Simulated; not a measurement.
Computed with an electronic-structure code on PBE0-D4/def2-TZVP structures; ΔE is electronic, products minus reactants. CBS: MP2 limit from def2 TZ/QZ plus the TZ coupled-cluster correction, frozen cores. DFT in def2-TZVPP. B3LYP here is the variant with VWN-RPA as its local correlation; programs differ in this. For Ga outer-core shells are correlated without core-valence functions, which leaves a few kJ/mol of doubt a bond. Scalar relativity is left out up to krypton. One conformer a species, not always the lowest.

`[NH2][Ga]([OH])[OH]` + `CN(C)[SiH3]` → `C[N](C)[Ga]([NH2])[OH]` + `O[SiH3]`  (redistribution)

```
             level  ΔE (kJ/mol)  difference from CCSD(T)/CBS
            PBE-D4        -11.3                          6.4
         r2SCAN-D4        -13.6                          4.1
           PBE0-D4        -12.2                          5.5
          B3LYP-D4        -14.6                          3.1
           ωB97X-V        -12.2                          5.5
           ωB97M-V        -12.6                          5.1
            B2PLYP        -13.6                          4.1
               PBE        -10.0                          7.7
            r2SCAN        -13.0                          4.7
              PBE0        -10.9                          6.8
             B3LYP        -12.7                          5.0
     HF/def2-TZVPP        -13.3                          4.4
    MP2/def2-TZVPP        -15.8                          1.9
SCS-MP2/def2-TZVPP        -15.3                          2.4
   CCSD/def2-TZVPP        -15.8                          1.9
CCSD(T)/def2-TZVPP        -15.9                          1.8
     HF/def2-QZVPP        -13.1                          4.6
    MP2/def2-QZVPP        -16.7                          1.0
SCS-MP2/def2-QZVPP        -15.9                          1.8
      HF/CBS(def2)        -13.1                          4.6
     MP2/CBS(def2)        -17.5                          0.2
    CCSD/CBS(def2)        -17.5                          0.2
       CCSD(T)/CBS        -17.7                            0
```

Largest T1 diagnostic among the species: 0.013.

CCSD(T)/CBS has its own doubt, a few kJ/mol and more with outer-core shells, so smaller differences from it don't rank the levels.

Wall-clock times of runs on species here (6 to 15 atoms): PBE-D4/def2-TZVPP single point (4 runs), 1.1 to 2.8 s each on 2 to 4 threads, plus one NVIDIA H100 GPU for one of the runs; B3LYP-D4/def2-TZVPP single point (4 runs), 1.2 to 4.4 s each on 2 to 4 threads, plus one NVIDIA H100 GPU for one of the runs; MP2/def2-QZVPP single point (4 runs), 4.3 to 16 s each on 2 to 4 threads, plus one NVIDIA H100 GPU for one of the runs; PBE0-D4/def2-TZVP vibrational analysis (3 runs), 22 to 97 s each on 2 to 4 threads. They ran on AMD EPYC 7R13 or Intel Xeon Platinum 8581C (where recorded). Some hosts and some GPUs were shared, so the times are rough. The program was a development build.
